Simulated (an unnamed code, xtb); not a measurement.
**Two structures of F2H2Si3**

Structure I: a singlet given by its coordinates. Structure II: a singlet given by its coordinates. Both are isolated molecules in the gas phase, relaxed with PBE0-D3(BJ)/def2-SVP.

I (Å):

```xyz
7

F    -0.4661   -1.6849    0.5615
F     0.6635    0.1716   -0.6671
Si    0.0355   -0.1656    0.7817
Si   -0.0925    1.3330    2.4199
Si    0.8068   -0.5063    3.2897
H     0.8737   -1.9373    2.8472
H     1.6071   -0.3884    4.5488
```

Close contacts (Å): F1–Si3 1.62, F2–Si3 1.61, Si3–Si4 2.22, Si3–Si5 2.65, Si4–Si5 2.22, Si5–H6 1.50, Si5–H7 1.50.

II (Å):

```tsv
atom	x (Å)	y (Å)	z (Å)
F	-0.0076	3.0118	1.1803
F	0.4760	-2.3666	-1.2059
Si	0.1959	-0.9632	-0.4371
Si	1.3261	0.8561	-0.9938
Si	-0.0247	1.4781	0.6450
H	-0.8695	-1.3453	0.5430
H	-1.0713	0.8507	1.5124
```

Close contacts (Å): F1–Si5 1.62, F2–Si3 1.62, Si3–Si4 2.21, Si3–Si5 2.68, Si4–Si5 2.21, Si3–H6 1.50, Si5–H7 1.50.

Task: Estimate E(II) − E(I) at the level CCSD(T)/def2-SVP + ΔMP2/def2-TZVPP.

Result: Too close to call at this level: CCSD(T)/def2-SVP + ΔMP2/def2-TZVPP gives E(II) − E(I) = +4.04 kJ/mol.

Level by level:

```json
{"level": "PBE0-D3(BJ)/def2-SVP", "geometry": "PBE0-D3(BJ)/def2-SVP", "E(II) − E(I) (kJ/mol)": "+9.19", "departure from the last row (kJ/mol)": "+5.14", "job, with rough time for the two": "optimisation, 2.2 min"}
{"level": "HF/def2-SVP", "geometry": "PBE0-D3(BJ)/def2-SVP", "E(II) − E(I) (kJ/mol)": "+5.91", "departure from the last row (kJ/mol)": "+1.87", "job, with rough time for the two": "part of the CCSD(T) run"}
{"level": "MP2/def2-SVP", "geometry": "PBE0-D3(BJ)/def2-SVP", "E(II) − E(I) (kJ/mol)": "+9.09", "departure from the last row (kJ/mol)": "+5.04", "job, with rough time for the two": "part of the CCSD(T) run"}
{"level": "CCSD(T)/def2-SVP", "geometry": "PBE0-D3(BJ)/def2-SVP", "E(II) − E(I) (kJ/mol)": "+11.51", "departure from the last row (kJ/mol)": "+7.46", "job, with rough time for the two": "single point"}
{"level": "CCSD(T)/def2-SVP + ΔMP2/def2-TZVPP", "geometry": "PBE0-D3(BJ)/def2-SVP", "E(II) − E(I) (kJ/mol)": "+4.04", "departure from the last row (kJ/mol)": "", "job, with rough time for the two": "single point, 39 s"}
```

The largest departure from CCSD(T)/def2-SVP + ΔMP2/def2-TZVPP is that of CCSD(T)/def2-SVP, 7.46 kJ/mol. Levels run at GFN2-xTB geometries aren't shown. The last row adds to CCSD(T) the change of the MP2 difference between the two basis sets, here −7.46 kJ/mol.

With harmonic frequencies from PBE0-D3(BJ)/def2-SVP (ideal gas, rigid rotor, one conformer each, 298.15 K, 1 atm): on the last row, ΔE + ΔZPE = +5.47 kJ/mol. A mode under 50 cm⁻¹ makes harmonic enthalpies and free energies unreliable, so none is given.

The correlated steps freeze 17 core orbitals. Programs: unnamed code; the last row on 1 thread of Arm Neoverse V2 on a shared host.

Hardware: 14 timed runs behind this (inputs of 7 atoms), on one thread of Arm Neoverse V2. The machines were shared with other jobs. The unnamed code was a development build.
